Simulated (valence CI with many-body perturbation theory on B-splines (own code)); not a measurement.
E1 transitions of Pa LXXXVI

Calculated by relativistic CI+MBPT: four valence electrons over a frozen Dirac-Fock core [He], a basis of 11 s, 11 p, 9 d, 7 f, 5 g, 2 h, 1 i functions for each j, with the one-electron correlation potential Σ1 (screened to all orders), the two-electron term Σ2, the three-electron term Σ3, Breit, model QED; selected single and double excitations, second order for the rest (own B-spline code, finite nucleus).

No measured spectrum was set against this ion. As an estimate, large intervals hold to a few tenths of a per cent, small ones and those within an open d or f shell to about a per cent. Among the levels kept, up to 310 cm⁻¹ of a level comes from second order outside the variational space, and about a tenth of that is noise between levels of different J, which matters for small intervals.

Lines 151 to 200 of 254 in falling wavelength, among levels below 22846 eV, chosen from the strongest by gf and those to the six lowest levels. Wavelengths and rates use the calculated energies. Electric multipoles are in the length gauge, E1 and E2 with the static RPA response of the core. Weak lines are less certain than strong ones. Lines between different terms over intervals too small for the method are left out, as are lines whose strength nearly cancels. The highest levels of a list are the least certain.

Levels are named by their leading jj configuration (3d3/2^4 stands for four electrons in 3d with j = 3/2), which in mixed levels can hold well under half, so a name can repeat and another be missing. Letters in brackets count levels of one name in rising energy.

```tsv
λ vac (nm)	Upper	Lower	A (s⁻¹)	S (a.u.)
0.08255	(2s 2p1/2 2p3/2 3p3/2) J=3 [a]	(2s^2 2p3/2^2) J=2	5.85e+12	1.14e-05
0.08237	(2s 2p1/2 2p3/2 3p3/2) J=2 [a]	(2s^2 2p3/2^2) J=2	2.78e+13	3.83e-05
0.08230	(2s 2p1/2^2 3d5/2) J=3	(2s 2p1/2^2 2p3/2) J=2	3.60e+15	6.94e-03
0.08228	(2s^2 2p3/2 3d5/2) J=1	(2s^2 2p3/2^2) J=0	3.51e+15	2.89e-03
0.08223	(2s^2 2p1/2 3d5/2) J=2	(2s^2 2p1/2 2p3/2) J=2	3.29e+14	4.52e-04
0.08221	(2s 2p1/2 2p3/2 3p3/2) J=2 [b]	(2s^2 2p3/2^2) J=2	3.09e+13	4.24e-05
0.08219	(2s^2 2p1/2 3d5/2) J=3	(2s^2 2p1/2 2p3/2) J=2	3.61e+15	6.92e-03
0.08219	(2s 2p1/2^2 3d5/2) J=2	(2s 2p1/2^2 2p3/2) J=2	3.15e+14	4.31e-04
0.08214	(2s^2 2p1/2 3d5/2) J=2	(2s^2 2p1/2 2p3/2) J=1	2.89e+15	3.96e-03
0.08213	(2s 2p1/2 2p3/2 3p3/2) J=3 [b]	(2s^2 2p3/2^2) J=2	1.78e+14	3.40e-04
0.08202	(2s^2 2p3/2 3d5/2) J=2	(2s^2 2p3/2^2) J=2	2.56e+15	3.48e-03
0.08199	(2s 2p1/2^2 3p3/2) J=2	(2s^2 2p1/2 2p3/2) J=2	4.50e+13	6.12e-05
0.08191	(2s^2 2p3/2 3d5/2) J=3	(2s^2 2p3/2^2) J=2	5.51e+15	1.05e-02
0.08190	(2s 2p1/2^2 3p3/2) J=2	(2s^2 2p1/2 2p3/2) J=1	4.12e+14	5.58e-04
0.08182	(2s^2 2p3/2 3d5/2) J=1	(2s^2 2p3/2^2) J=2	3.28e+14	2.66e-04
0.08170	(2s 2p1/2 2p3/2 3p3/2) J=2 [c]	(2s^2 2p3/2^2) J=2	5.44e+12	7.32e-06
0.08169	(2s 2p1/2 2p3/2 3p3/2) J=3 [c]	(2s^2 2p3/2^2) J=2	2.80e+14	5.27e-04
0.08157	(2s 2p1/2 2p3/2 3p3/2) J=2 [d]	(2s^2 2p3/2^2) J=2	3.62e+13	4.85e-05
0.08155	(2s 2p1/2 2p3/2 3p3/2) J=1 [c]	(2s^2 2p3/2^2) J=2	4.38e+12	3.52e-06
0.08151	(2s 2p1/2 2p3/2 3p3/2) J=1 [d]	(2s^2 2p3/2^2) J=2	1.27e+13	1.02e-05
0.07328	(2s^2 2p3/2 3p1/2) J=2	(2s 2p1/2^2 2p3/2) J=1	3.47e+12	3.37e-06
0.07277	(2s^2 2p3/2 3p1/2) J=1	(2s 2p1/2^2 2p3/2) J=2	3.27e+12	1.87e-06
0.07277	(2s^2 2p3/2 3p1/2) J=2	(2s 2p1/2^2 2p3/2) J=2	1.74e+12	1.66e-06
0.07269	(2s 2p1/2 2p3/2 3s) J=2 [a]	(2s 2p1/2^2 2p3/2) J=1	1.61e+12	1.53e-06
0.07235	(2s 2p1/2 2p3/2 3s) J=2 [b]	(2s 2p1/2^2 2p3/2) J=1	1.61e+13	1.50e-05
0.07219	(2s 2p1/2 2p3/2 3s) J=2 [a]	(2s 2p1/2^2 2p3/2) J=2	7.79e+13	7.23e-05
0.07203	(2s 2p1/2 2p3/2 3s) J=1 [b]	(2s 2p1/2^2 2p3/2) J=1	1.16e+14	6.40e-05
0.07202	(2s 2p1/2 2p3/2 3s) J=0	(2s 2p1/2^2 2p3/2) J=1	1.36e+14	2.51e-05
0.07202	(2s 2p1/2 2p3/2 3s) J=1 [a]	(2s 2p1/2^2 2p3/2) J=2	1.13e+14	6.28e-05
0.07201	(2s 2p1/2 2p3/2 3s) J=3	(2s 2p1/2^2 2p3/2) J=2	1.40e+14	1.80e-04
0.07197	(2s 2p1/2 2p3/2 3s) J=1 [c]	(2s 2p1/2^2 2p3/2) J=1	2.60e+13	1.43e-05
0.07197	(2s 2p1/2 2p3/2 3s) J=2 [c]	(2s 2p1/2^2 2p3/2) J=1	1.06e+14	9.71e-05
0.07192	(2s^2 2p1/2 3s) J=1	(2s^2 2p1/2^2) J=0	1.25e+14	6.87e-05
0.07186	(2s 2p1/2 2p3/2 3s) J=2 [b]	(2s 2p1/2^2 2p3/2) J=2	5.79e+13	5.30e-05
0.07166	(2s^2 2p3/2 3s) J=2	(2s^2 2p1/2 2p3/2) J=2	8.38e+13	7.61e-05
0.07161	(2s^2 2p3/2 3s) J=1	(2s^2 2p1/2 2p3/2) J=2	1.35e+14	7.35e-05
0.07159	(2s^2 2p3/2 3s) J=2	(2s^2 2p1/2 2p3/2) J=1	7.61e+13	6.89e-05
0.07154	(2s^2 2p3/2 3s) J=1	(2s^2 2p1/2 2p3/2) J=1	3.14e+13	1.70e-05
0.06996	(2s 2p1/2 2p3/2 3p1/2) J=1 [a]	(2s^2 2p1/2 2p3/2) J=2	1.26e+14	6.38e-05
0.06992	(2s 2p1/2 2p3/2 3p1/2) J=2 [a]	(2s^2 2p1/2 2p3/2) J=2	1.30e+12	1.09e-06
0.06990	(2s 2p1/2 2p3/2 3p1/2) J=1 [a]	(2s^2 2p1/2 2p3/2) J=1	3.55e+14	1.80e-04
0.06985	(2s 2p1/2 2p3/2 3p1/2) J=2 [a]	(2s^2 2p1/2 2p3/2) J=1	8.81e+14	7.41e-04
0.06982	(2p1/2^2 2p3/2 3p1/2) J=2	(2s 2p1/2^2 2p3/2) J=1	9.96e+14	8.36e-04
0.06982	(2p1/2^2 2p3/2 3p1/2) J=1	(2s 2p1/2^2 2p3/2) J=1	3.40e+14	1.71e-04
0.06980	(2s 2p1/2 2p3/2 3p1/2) J=3	(2s^2 2p1/2 2p3/2) J=2	1.27e+15	1.49e-03
0.06975	(2s 2p1/2^2 3p1/2) J=1	(2s^2 2p1/2^2) J=0	1.33e+15	6.66e-04
0.06955	(2s 2p1/2 2p3/2 3p1/2) J=2 [b]	(2s^2 2p1/2 2p3/2) J=2	7.63e+14	6.34e-04
0.06949	(2s 2p1/2 2p3/2 3p1/2) J=2 [b]	(2s^2 2p1/2 2p3/2) J=1	1.42e+14	1.18e-04
0.06939	(2s 2p1/2 2p3/2 3p1/2) J=1 [b]	(2s^2 2p1/2 2p3/2) J=2	3.73e+14	1.85e-04
0.06939	(2s 2p1/2 2p3/2 3p1/2) J=2 [c]	(2s^2 2p1/2 2p3/2) J=2	4.95e+14	4.08e-04
```

The calculation behind this needed 3.1 min of wall time on one thread of Arm Neoverse V2. The host was shared with other jobs.
